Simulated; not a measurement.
Ideal-gas functions of `Cl[SiH]1C[SiH2]1` at 298.15 K and 1 bar, from a frequency run at PBE0-D4/def2-TZVP.

Molar mass 108.68 g/mol, point group C1 (symmetry number 1), electronic degeneracy 1, moments of inertia 62.759, 279.478, 294.372 u Å². Harmonic wavenumbers (cm⁻¹, unscaled): 106, 174, 354, 418, 447, 496, 560, 613, 649, 715, 759, 805, 877, 896, 917, 1351, 2234, 2249, 2259, 3110, 3186.

Use S(trans) = R[1.5 ln M + 2.5 ln T − 1.1517]; rotational temperatures θ = 24.2544 K / I; S(rot) = R[ln(√π/σ · √(T³/θAθBθC)) + 1.5]; for each mode x = 1.438777 ν̃/T, S = R[x/(eˣ − 1) − ln(1 − e⁻ˣ)] and H = RT x/(eˣ − 1); 1 cm⁻¹ = 0.0119627 kJ/mol; R = 8.31446 J/(mol·K).

Problem. By hand: the entropy, in J/(mol·K).

Solution. Translation 167.3. Rotation: θ = 0.3865, 0.0868, 0.0824 K, giving 112.8. Vibration, mode by mode: 13.98, 10.01, 4.80, 3.76, 3.37, 2.80, 2.19, 1.79, 1.56, 1.21, 1.02, 0.85, 0.64, 0.59, 0.55, 0.09, 0.00, 0.00, 0.00, 0.00, 0.00, in all 49.2. Electronic 0.0. Sum 329.3 J/(mol·K).

Problem. By hand: H − E and G − E in kJ/mol, counted from the electronic energy.

Solution. Zero-point energy ½ × 23175 × 0.0119627 = 138.6; thermal vibration 8.9; translation, rotation and pV give 4 RT = 9.9. H − E = 157.4 kJ/mol, and G − E = 157.4 − 298.15 × 329.3/1000 = 59.2 kJ/mol.

Vibration gives 15 % of the entropy, 14.0 J/(mol·K) of it from the mode under 150 cm⁻¹: soft modes count most, and the harmonic formula is weakest for them. The sum counts one conformer and one mirror image; others add a mixing term.

Wall-clock times of runs on this molecule (9 atoms): PBE0-D4/def2-TZVP relaxation, 36 s; PBE0-D4/def2-TZVP vibrational analysis, 2.3 min. They ran on 2 threads of Arm Neoverse V2. The hosts were shared with other jobs. The program was a development build.
